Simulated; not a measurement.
Trial structure: Si(OH)4 (intended: SMILES O[Si](O)(O)O), torsions set: O1-Si2-O3-H7 = 60 deg, O1-Si2-O4-H8 = 120 deg.

```xyz
9

O      0.6851     1.2172    -0.7905
Si    -0.0417     0.0250     0.0392
O     -1.1036     0.7348     1.0439
O     -0.6939    -0.9774    -1.0617
O      0.9377    -0.8799     0.9665
H      0.9210     2.0157    -0.3268
H     -1.7993     1.2656     0.6678
H     -0.4078    -1.8859    -1.0766
H      1.5024    -1.5148     0.5380
```
Charge 0, spin multiplicity 1.

Does this structure survive relaxation with B3LYP (VWN5)/def2-TZVP, restricted, and what comes out?

After 8 energy evaluations the energy has fallen by 4.06 kcal/mol and the intended bonds are there. The end point (S4): minimum. The set torsions now read 72, 166°.

Final geometry:
Bond lengths (Å): O1–Si2 1.637, O1–H6 0.960, Si2–O3 1.637, Si2–O4 1.637, Si2–O5 1.637, O3–H7 0.960, O4–H8 0.960, O5–H9 0.960; angles (°): Si2–O1–H6 117.0, O1–Si2–O3 113.1, O1–Si2–O4 102.5, O1–Si2–O5 113.1, O3–Si2–O4 113.1, O3–Si2–O5 102.5, O4–Si2–O5 113.1, Si2–O3–H7 117.0, Si2–O4–H8 117.0, Si2–O5–H9 117.0.

Another start of this set ends 2.08 kcal/mol lower at this level (same bonds; that end against this one: another conformation or arrangement; S4). Bonds are judged by distance (1.2 times the sum of covalent radii, 1.32 for bridging hydrogen, 1.5 where pieces are held stiffly; atoms across a flat four-ring of two O, N, S or halogen bridges, and doubly bridged s-block atoms, are not joined).
